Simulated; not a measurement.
Reactions of C2H5Cl3HfSe (`CC[Se][Hf]([Cl])([Cl])[Cl]`).

Isolated molecules relaxed with PBE0-D4/def2-TZVP; ΔE leaves out vibrations. CCSD(T)/CBS is the MP2 limit (def2-TZVPP, def2-QZVPP) plus CCSD(T) − MP2 in def2-TZVPP, frozen cores. This one scheme is used for every species. DFT in def2-TZVPP. Elements past krypton have def2 core potentials. For Cd, Hf, In, Se outer-core shells are correlated without core-valence functions, which leaves a few kJ/mol of doubt a bond. Scalar relativity is left out up to krypton. Each species was taken in one conformer, which may not be the lowest. Close contacts that the SMILES don't draw, and that count in the energies: H···Hf 2.67 Å in `CC[Se][Hf]([Cl])([Cl])[Cl]`.

| reaction | B2PLYP (kcal/mol) | r2SCAN-D4 (kcal/mol) | ωB97M-V (kcal/mol) |
| --- | --- | --- | --- |
| `CC[Se][Hf]([Cl])([Cl])[Cl]` + `C=COC` → `C=C[Se]CC` + `C[O][Hf]([Cl])([Cl])[Cl]` | -16.8 | -14.5 | -15.3 |
| `CC[Se][Hf]([Cl])([Cl])[Cl]` + `[CH3][Cd][OH]` → `C[Se][Hf]([Cl])([Cl])[Cl]` + `C[CH2][Cd][OH]` | 5.3 | 5.6 | 6.0 |
| `CC[Se][Hf]([Cl])([Cl])[Cl]` + `OB(Cl)Cl` → `CCOB(Cl)Cl` + `[Cl][Hf]([Cl])([Cl])[SeH]` | 7.4 | 8.1 | 7.8 |
| `CC[Se][Hf]([Cl])([Cl])[Cl]` + `[NH2][AlH][OH]` → `[Cl][Hf]([Cl])([Cl])[SeH]` + `C[CH2][Al]([NH2])[OH]` | -6.4 | -6.5 | -6.6 |
| `CC[Se][Hf]([Cl])([Cl])[Cl]` + `C[SeH]` → `C[Se][Hf]([Cl])([Cl])[Cl]` + `CC[SeH]` | 0.7 | 0.9 | 1.0 |
| `CC[Se][Hf]([Cl])([Cl])[Cl]` + `[SiH3][SeH]` → `CC[Se][SiH3]` + `[Cl][Hf]([Cl])([Cl])[SeH]` | 0.4 | 1.0 | 1.1 |
| `CC[Se][Hf]([Cl])([Cl])[Cl]` + `C[NH][InH][OH]` → `C[N](C)[InH][OH]` + `C[Se][Hf]([Cl])([Cl])[Cl]` | 7.1 | 7.2 | 7.8 |
| `CC[Se][Hf]([Cl])([Cl])[Cl]` + `COBF` → `CC[Se]BF` + `C[O][Hf]([Cl])([Cl])[Cl]` | 3.9 | 4.4 | 4.8 |
| `CC[Se][Hf]([Cl])([Cl])[Cl]` + `C=N` → `C=NCC` + `[Cl][Hf]([Cl])([Cl])[SeH]` | 0.6 | 1.0 | 1.5 |
| `CC[Se][Hf]([Cl])([Cl])[Cl]` + `N=C1O[SiH]1O` → `CO[SiH]1OC1=N` + `C[Se][Hf]([Cl])([Cl])[Cl]` | 12.9 | 13.7 | 13.5 |

Task: Give the CCSD(T)/CBS values in the same order. (An estimate is asked.)

Result: Computed: -15.3, 6.2, 9.2, -5.3, 1.0, 1.4, 7.7, 5.5, 2.7, 14.6 kcal/mol.

Largest T1 diagnostic: 0.016, for `C[N](C)[InH][OH]`.

Wall times of runs on species here (5 to 13 atoms): PBE0-D4/def2-TZVPP single point (24 runs), 0.8 to 67 s each on 2 to 4 threads, plus one NVIDIA H100 GPU for 3 of the runs; B97M-V/def2-TZVPP single point (20 runs), 1.9 s to 3.9 min each on 2 to 4 threads, plus one NVIDIA H100 GPU for 2 of the runs; MP2/def2-QZVPP single point (21 runs), 3.2 to 92 s each on 2 to 4 threads, plus one NVIDIA H100 GPU for 6 of the runs; PBE0-D4/def2-TZVP vibrational analysis (17 runs), 11 s to 3.7 min each on 2 to 4 threads, plus one NVIDIA H100 GPU for 2 of the runs. They ran on various AMD EPYC, Arm Neoverse and Intel Xeon processors (where recorded). Some hosts and some GPUs were shared, and the program was a development build.
